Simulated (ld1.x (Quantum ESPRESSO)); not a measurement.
**Po (Z = 84): excitation energies, all-electron against ultrasoft**

| Quantity | Value |
| --- | --- |
| Element | Po |
| Generator | ld1.x (Quantum ESPRESSO) 7.5 |
| Type | ultrasoft |
| Functional | PBE |
| Relativity | scalar-relativistic |
| Frozen core | [Xe] 4f14 5d10 |
| Valence charge | 6 |
| Reference configuration | 6s2 6p3.5 (charge +0.5) |
| Partial waves | 6s (bound): rcut 1.60, rcutus 1.90 bohr; 6s channel at 3.5 Ry: rcut 1.60, rcutus 1.90 bohr; 6p (bound): rcut 2.45, rcutus 2.70 bohr; 6p channel at 0.05 Ry: rcut 2.45, rcutus 2.70 bohr |
| Local potential | all-electron potential smoothed inside 2.65 bohr (lloc = -2) |
| Core correction | none |
| Augmentation charge | built from norm-conserving waves at rcut, not smoothed further |

Energies are relative to the spin-unpolarised reference configuration 6s2 6p3.5; without spin polarisation the order of configurations can differ from experiment.

| valence configuration | charge | ΔE all-electron (eV) | error AE − PS (meV) |
| --- | --- | --- | --- |
| 6s2 6p2 | +2 | 22.519 | -19 |
| 6s2 6p4.3 | -0.3 | -5.070 | +1.8 |
| 6s2 6p0 | +4 | 82.625 | +38 |
| 6s1 6p4 | +1 | 17.679 | +2.9 |
| 6s1 6p5 | 0 | 7.770 | +15 |

(1) What are ΔE and the potential's error for 6s2 6p3?

(2) What are ΔE and the potential's error for 6s2 6p4?

Levels in the configuration 6s2 6p0:

```tsv
level	all-electron (eV)	pseudo (eV)
6s	-53.853	-53.820
```

Note: ghost state, extra bound levels that the all-electron valence spectrum of the same l lacks: d at -1.85 eV. A true bound ghost makes a file unfit for plane-wave use.

Answers

(1) ΔE = 5.524 eV all-electron; the error (AE − PS) is -3.4 meV.

(2) ΔE = -3.686 eV all-electron; the error (AE − PS) is +1.4 meV.

Timing: the run behind this needed 1.8 s of wall time on one thread (processor not recorded).
